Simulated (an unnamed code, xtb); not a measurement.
**C3H9GeNO: 3 structures ranked**

3 gas-phase structures of C3H9GeNO, from a drawn sample of its isomers (lower ones may exist). Each was relaxed with GFN2-xTB; where two conformers were screened, the lower at r2SCAN-D4/def2-SVP is listed:

A. `CC(=O)[N](C)[GeH3]`, a singlet
B. `[NH2][Ge@@H]1[CH2]CC[O]1`, a singlet
C. `C[C@H]([GeH3])C(N)=O`, a singlet

Make a reasoned guess at their ranking by r2SCAN-D4/def2-SVP single-point energy.

Calculated order at r2SCAN-D4/def2-SVP: B (0.0), A (34.5), C (43.0) kJ/mol.

Energies above the lowest of each column, in kJ/mol; the last columns are at B3LYP-D3(BJ)/def2-SVP geometries:

| structure | GFN2-xTB | HF/STO-3G | r2SCAN-D4/def2-SVP | B3LYP-D3(BJ)/def2-SVP | CCSD(T)/def2-SVP + ΔMP2/def2-TZVPP |
| --- | --- | --- | --- | --- | --- |
| B | 38.4 | 0.0 | 0.0 | 0.0 | 0.0 |
| A | 0.0 | 130.3 | 34.5 | 23.4 | 71.2 |
| C | 79.0 | 185.7 | 43.0 | 28.5 | 73.4 |

CCSD(T)/def2-SVP + ΔMP2/def2-TZVPP puts B lowest; GFN2-xTB picks A. Flexible structures stand in one conformer each, not always the lowest. The ΔMP2 step shifts differences by up to 43.4 kJ/mol, which makes them less sure. ΔMP2 is the change of the MP2 energy from the smaller to the larger basis.

Programs: unnamed code, xtb 6.7.1.

Wall-clock times with 15 atoms in the input: unnamed code (15 runs), 0.24 s to 3 min each. They ran on 4 threads of Arm Neoverse V1. Each time covers all that its run computed. The hosts were shared, and the unnamed code was a development build.
